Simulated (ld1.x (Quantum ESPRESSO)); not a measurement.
# Ranking TM potentials for Md

All share these settings but for the change named:

ld1.x (Quantum ESPRESSO) 7.5 input, shortened:

```
&input
   title='Md', zed=101., rel=1, dft='PBE', iswitch=3,
   config='[Rn] 5f13 6d0 7s2 7p0'
 /
 &inputp
   pseudotype=2, tm=.true., lloc=0,
   nlcc=.false.
 /
4
6P  2  1   6.00   0.00  2.20  2.20  0.0
6D  3  2   0.00   0.00  3.70  3.70  0.0
5F  4  3  13.00   0.00  1.35  1.35  0.0
6S  1  0   2.00   0.00  1.20  1.20  0.0
 &test
   configts(1)='5f13 6s2 6p6 6d0 7s2 7p0'
 /
```

Occupied shells without a wave of their own: 7s. They enter only through the test configuration that unscreens the potential.

Test errors are all-electron minus pseudo excitation energies from the reference, over 5f13 6s2 6p6 6d0 7s1 7p0; 5f13 6s2 6p6 6d0 7s0 7p0; 5f12 6s2 6p6 6d0 7s0 7p0; 5f13 6s2 6p6 6d0.5 7s1.5 7p0; 5f13 6s2 6p5 6d0 7s2 7p0; 5f13 6s2 6p6 6d0 7s1 7p1; 5f12 6s2 6p6 6d1 7s1 7p0. None of these files shows a bound ghost.

The base gives 246.0 meV.

Of 8 variants that were run, those that failed, showed a ghost or another fault, or gave nearly equal values are left out.

Q: Rank these variants by their largest absolute test error, smallest first.
A. all radii scaled by about 1.15 (s 1.38, p 2.54, d 4.26, f 1.56 bohr)
B. all radii scaled by about 1.07 (s 1.28, p 2.34, d 3.94, f 1.44 bohr)
C. all radii scaled by about 1.22 (s 1.46, p 2.68, d 4.50, f 1.64 bohr)
D. all radii scaled by about 0.84 (s 1.00, p 1.86, d 3.12, f 1.14 bohr)
E. all radii scaled by about 0.92 (s 1.10, p 2.02, d 3.40, f 1.24 bohr)

A: B (217.9 meV), A (305.3 meV), E (447.7 meV), C (617.3 meV), D (1074.6 meV).

Cost: 6 timed runs behind this took 3.8 to 5.6 s of wall time each (median 3.9 s), on one thread (processor not recorded).
